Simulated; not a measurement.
Calculated with an electronic-structure code (gas phase, PBE0-D4/def2-TZVP geometries, no zero-point term in ΔE). CBS: MP2 limit from def2 TZ/QZ plus the TZ coupled-cluster correction, frozen cores. DFT in def2-TZVPP. B3LYP here is the variant with VWN-RPA as its local correlation; programs differ in this. HSE06 is defined as in plane-wave codes. One conformer a species, not always the lowest.

`C=C[SiH](C)F` → `C=CC[SiH2]F`  (isomerisation)

`C=C[SiH](C)F`:

```xyz
12

C     1.221    1.629   -0.918
C     1.118    0.528   -0.178
Si   -0.461    0.067    0.670
C    -1.080   -1.609    0.167
F    -0.218    0.035    2.259
H     0.388    2.318   -1.031
H     2.135    1.897   -1.442
H     1.989   -0.123   -0.100
H    -1.463    1.130    0.395
H    -1.992   -1.867    0.711
H    -1.304   -1.626   -0.903
H    -0.333   -2.380    0.370
```

`C=CC[SiH2]F`:

Z-matrix (Å, degrees):
```
C
C 1 1.492
Si 1 1.870 2 107.9
H 1 1.094 2 111.6 3 120.0
H 1 1.094 2 111.4 3 -119.2
C 2 1.328 1 125.2 3 95.6
H 2 1.088 1 116.0 3 -81.2
F 3 1.604 1 110.2 2 171.7
H 3 1.483 1 110.1 2 -69.5
H 3 1.484 1 110.6 2 52.8
H 6 1.083 2 121.3 1 -177.6
H 6 1.086 2 121.6 1 2.9
```

| level | ΔE (kJ/mol) | difference from CCSD(T)/CBS |
| --- | --- | --- |
| LDA (SPW92) | 36.8 | -7.7 |
| PBE-D4 | 41.5 | -3.0 |
| revPBE-D4 | 40.7 | -3.8 |
| BLYP-D4 | 42.9 | -1.6 |
| r2SCAN-D4 | 44.7 | 0.2 |
| PBE0-D4 | 42.2 | -2.3 |
| B3LYP-D4 | 43.5 | -1.0 |
| r2SCANh-D4 | 44.7 | 0.2 |
| r2SCAN0-D4 | 44.5 | 0.0 |
| HSE06-D4 | 42.2 | -2.3 |
| BHLYP-D4 | 44.4 | -0.1 |
| ωB97X-V | 43.0 | -1.5 |
| ωB97M-V | 45.5 | 1.0 |
| PBE-QIDH | 42.8 | -1.7 |
| PBE | 41.8 | -2.7 |
| revPBE | 43.2 | -1.3 |
| BLYP | 43.8 | -0.7 |
| r2SCAN | 44.8 | 0.3 |
| PBE0 | 42.5 | -2.0 |
| B3LYP | 44.0 | -0.5 |
| r2SCANh | 44.7 | 0.2 |
| r2SCAN0 | 44.5 | 0.0 |
| HSE06 | 42.4 | -2.1 |
| BHLYP | 44.3 | -0.2 |
| CAM-B3LYP | 43.6 | -0.9 |
| LC-ωPBE | 43.9 | -0.6 |
| RPA@PBE/def2-TZVPP | 41.2 | -3.3 |
| HF/def2-SVP | 40.6 | -3.9 |
| MP2/def2-SVP | 34.7 | -9.8 |
| CCSD/def2-SVP | 34.7 | -9.8 |
| CCSD(T)/def2-SVP | 34.1 | -10.4 |
| HF/def2-TZVPP | 44.2 | -0.3 |
| MP2/def2-TZVPP | 42.6 | -1.9 |
| SCS-MP2/def2-TZVPP | 41.9 | -2.6 |
| CCSD/def2-TZVPP | 43.7 | -0.8 |
| CCSD(T)/def2-TZVPP | 43.5 | -1.0 |
| HF/def2-QZVPP | 44.2 | -0.3 |
| SCS-MP2/def2-QZVPP | 42.6 | -1.9 |
| MP2/CBS(def2) | 43.6 | -0.9 |
| CCSD/CBS(def2) | 44.6 | 0.1 |
| CCSD(T)/CBS | 44.5 | 0 |

Question: What do rigid-rotor, harmonic-oscillator terms from PBE0-D4/def2-TZVP frequencies (298.15 K, 1 bar) make of the CCSD(T)/CBS value? (An estimate is asked.)

Answer: the program gave: ΔZPE = -1.5 kJ/mol, ΔH = +41.8 kJ/mol, ΔS = -3 J/(mol·K), ΔG = +42.8 kJ/mol.

Largest T1 diagnostic among the species: 0.011.

Leaving LDA and LC-ωPBE aside and taking each functional with its dispersion term where it has one, the values, not all of them listed here, spread over 5.5 kJ/mol, from revPBE-D4 to B97M-V. LDA lies −5.0 kJ/mol from PBE without D4. At CCSD(T), def2-SVP lies −10.4 kJ/mol from the extrapolated value and def2-TZVPP −1.0 kJ/mol.

CCSD(T)/CBS has its own doubt, a few kJ/mol and more with outer-core shells, so smaller differences from it don't rank the levels.

Wall-clock times of runs on species here (12 atoms): revPBE-D4/def2-TZVPP single point (2 runs), 2.6 to 2.9 s each on 2 to 4 threads; PBE-D4/def2-TZVPP single point (2 runs), 3.3 to 3.6 s each on 2 to 4 threads; r2SCAN0-D4/def2-TZVPP single point (2 runs), 6 to 6.5 s each on 2 to 4 threads; CCSD(T)/def2-SVP single point (2 runs), 7 to 7.5 s each on 2 to 4 threads; MP2/def2-QZVPP single point (2 runs), 2.4 to 26 s each on 2 to 4 threads, plus one NVIDIA H100 GPU for one of the runs; PBE0-D4/def2-TZVP vibrational analysis (2 runs), 81 s to 3.5 min each on 2 to 4 threads, plus one NVIDIA H100 GPU for one of the runs. They ran on AMD EPYC 7R13 or Intel Xeon Platinum 8259CL. The hosts and some GPUs were shared, and the program was a development build.
